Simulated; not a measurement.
All-electron atom: N3+ in [He] 2s2 (the NIST ground configuration).

Calculated with a radial shooting solver on a logarithmic mesh with Libxc functionals: scalar-relativistic Kohn-Sham, PBEsol, spin-polarised, spherical densities, finite nucleus; Fermi nuclear charge, rms radius 2.5582 fm.

Energy parts (hartree):
total: -50.96577
kinetic: 50.91793
electron-nucleus: -111.33653
Hartree: 14.42680
exchange-correlation: -4.97398

Orbitals (lengths in bohr, moments of r in powers of bohr):
| orbital | occ. | eigenvalue (hartree) | <r^4> | <r^2> |
|---|---|---|---|---|
| 1s | 2 | -16.50284 | 0.01321 | 0.07107 |
| 2s | 2 | -2.49362 | 3.568 | 1.440 |

The highest occupied level is 2s at -67.855 eV. Summed over all electrons, <r^2> = 3.022 bohr^2, which gives a Langevin (diamagnetic) susceptibility term of -2.39 x 10^-6 cm^3/mol.

The calculation behind this took 0.06 s on one thread (processor not recorded).
